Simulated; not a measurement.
Tuning the range parameter of LC-ωPBE so that −HOMO meets the ionisation energy; basis def2-SVP. System: ZrCp(SMe)3 (C₈H₁₄S₃Zr). Charge 0, multiplicity 1. Geometry: PBE-D4/def2-SVP. The ionised state is a doublet.

Geometry of the singlet:

```csv
atom,x (Å),y (Å),z (Å)
Zr1,0.186,0.533,-0.330
C2,-1.046,-0.903,1.348
C3,0.348,-1.126,1.547
C4,0.859,-1.782,0.383
C5,-0.217,-1.959,-0.534
C6,-1.393,-1.407,0.059
H7,-1.728,-0.413,2.055
H8,0.925,-0.860,2.441
H9,1.902,-2.085,0.228
H10,-0.158,-2.428,-1.523
H11,-2.390,-1.382,-0.399
S12,2.010,1.839,0.647
C13,1.742,1.953,2.463
H14,2.194,2.904,2.809
H15,2.249,1.113,2.981
H16,0.665,1.961,2.720
S17,-1.622,2.177,-0.185
C18,-3.293,1.432,-0.336
H19,-3.398,0.880,-1.289
H20,-4.031,2.257,-0.321
H21,-3.504,0.754,0.514
S22,0.831,0.540,-2.689
C23,2.028,-0.799,-3.077
H24,3.039,-0.356,-3.165
H25,1.751,-1.255,-4.047
H26,2.052,-1.586,-2.299
```

In the def2 sets Zr takes a core potential; there is no spin–orbit coupling.

| ω (1/bohr) | HOMO (eV) | LUMO (eV) | vertical IE (eV) | HOMO + IE (eV) |
| --- | --- | --- | --- | --- |
| 0.1 | -6.90 | -1.02 | 7.77 | 0.87 |
| 0.15 | -7.48 | -0.57 | 7.94 | 0.46 |
| 0.2 | -7.96 | -0.25 | 8.14 | 0.18 |

(1) Estimate the row for 0.3 bohr⁻¹.

(2) Where does the tuning condition hold?

Answers

(1) 
```
ω (1/bohr)  HOMO (eV)  LUMO (eV)  vertical IE (eV)  HOMO + IE (eV)
       0.3      -8.68       0.11              8.40           -0.28
```

(2) Near ω = 0.24 bohr⁻¹, by linear interpolation.

Run times: 8 timed runs behind this (inputs of 26 atoms) took 2.5 to 12 s of wall time each (median 5.4 s), on one NVIDIA H100 GPU, with 2 threads of AMD EPYC 7R13. Launch command: `dft run in.yaml --threads 2 --pin off --events-out ev --progress --plain --max-ram 22528MiB --backend cuda --devices 0, --max-vram 18GiB`. The hosts and some GPUs were shared, so the times are rough. The program was a development build.
